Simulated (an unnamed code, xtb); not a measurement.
Relative energy of two isomers of C7H4OS

Structure I: `O=CC#Cc1ccsc1`, a singlet. Structure II: `C#Cc1ccc(C=O)s1`, a singlet. Both are isolated molecules in the gas phase, relaxed with B3LYP-D3(BJ)/def2-SVP; the shapes shown needn't be the lowest conformers.

I (Å):

```xyz
13

C     1.6913   -1.7406    1.5531
C     0.7605   -0.8388    0.9201
C    -0.0016   -0.0411    0.3980
C    -0.9057    0.8601   -0.2187
C    -2.0948    0.4594   -0.9293
C    -2.7906    1.5249   -1.4275
C    -0.7497    2.2386   -0.2096
O     1.5854   -2.9476    1.5640
S    -2.0211    3.0325   -1.0468
H     2.5512   -1.2272    2.0525
H    -2.3947   -0.5813   -1.0490
H    -3.7165    1.5153   -2.0001
H     0.0566    2.8040    0.2536
```

II (Å):

```yaml
atoms:
  - { symbol: C, position_ang: [-0.0273, -3.2831, -0.1083] }
  - { symbol: C, position_ang: [-0.2229, -2.0863, -0.0381] }
  - { symbol: C, position_ang: [-0.4504, -0.6922, 0.0298] }
  - { symbol: C, position_ang: [-0.6488, 0.0829, 1.1677] }
  - { symbol: C, position_ang: [-0.8477, 1.4481, 0.8652] }
  - { symbol: C, position_ang: [-0.8014, 1.7124, -0.4940] }
  - { symbol: C, position_ang: [-0.9649, 3.0033, -1.1593] }
  - { symbol: O, position_ang: [-0.9144, 3.1752, -2.3576] }
  - { symbol: S, position_ang: [-0.5102, 0.2723, -1.4223] }
  - { symbol: H, position_ang: [0.1460, -4.3413, -0.1667] }
  - { symbol: H, position_ang: [-0.6465, -0.3406, 2.1717] }
  - { symbol: H, position_ang: [-1.0210, 2.2256, 1.6112] }
  - { symbol: H, position_ang: [-1.1470, 3.8510, -0.4496] }
```

Runs give these differences E(II) − E(I): GFN2-xTB −0.8 kcal/mol; HF/STO-3G +0.1 kcal/mol (at GFN2-xTB geometries); r2SCAN-D4/def2-SVP −3.8 kcal/mol (at GFN2-xTB geometries).

Problem. Which of the two would you expect CCSD(T)/def2-SVP + ΔMP2/def2-TZVPP electronic energies to favour?

Solution. Structure II; the calculation gives E(II) − E(I) = −3.1 kcal/mol.

How the difference moves with the method:

| level | geometry | E(II) − E(I) (kcal/mol) | departure from the last row (kcal/mol) | job, with rough time for the two |
| --- | --- | --- | --- | --- |
| GFN2-xTB | GFN2-xTB | −0.8 | +2.3 | optimisation |
| HF/STO-3G | GFN2-xTB | +0.1 | +3.2 | single point, 0.4 s |
| r2SCAN-D4/def2-SVP | GFN2-xTB | −3.8 | −0.7 | single point, 3.6 s |
| B3LYP-D3(BJ)/def2-SVP | B3LYP-D3(BJ)/def2-SVP | −3.6 | −0.5 | optimisation, 36 s |
| HF/def2-SVP | B3LYP-D3(BJ)/def2-SVP | −2.2 | +0.9 | part of the CCSD(T) run |
| MP2/def2-SVP | B3LYP-D3(BJ)/def2-SVP | −4.4 | −1.3 | part of the CCSD(T) run |
| CCSD(T)/def2-SVP | B3LYP-D3(BJ)/def2-SVP | −3.4 | −0.3 | single point |
| CCSD(T)/def2-SVP + ΔMP2/def2-TZVPP | B3LYP-D3(BJ)/def2-SVP | −3.1 |  | single point, 1.7 min |

As drawn, both hold the same kinds of bond in the same numbers.

HF/STO-3G finds them nearly level. The largest departure from CCSD(T)/def2-SVP + ΔMP2/def2-TZVPP is that of HF/STO-3G, 3.2 kcal/mol. The last row adds to CCSD(T) the change of the MP2 difference between the two basis sets, here +0.3 kcal/mol.

With thermal terms from frequencies at re-optimised GFN2-xTB minima (ideal gas, soft modes damped towards free rotors, one conformer each, 298.15 K, 1 atm): the zero-point term adds −0.3 kcal/mol; ΔH is −3.5 and ΔG −2.9 kcal/mol.

The correlated steps freeze 13 core orbitals. Codes used: unnamed code, xtb 6.7.1; the last row on 4 threads of Arm Neoverse V2 on a shared host.

Wall time of the runs with 13 atoms in the input: unnamed code (10 runs), 0.2 to 38 s each. They ran on 4 threads of Arm Neoverse V2. The machines were shared with other jobs. The unnamed code was a development build.
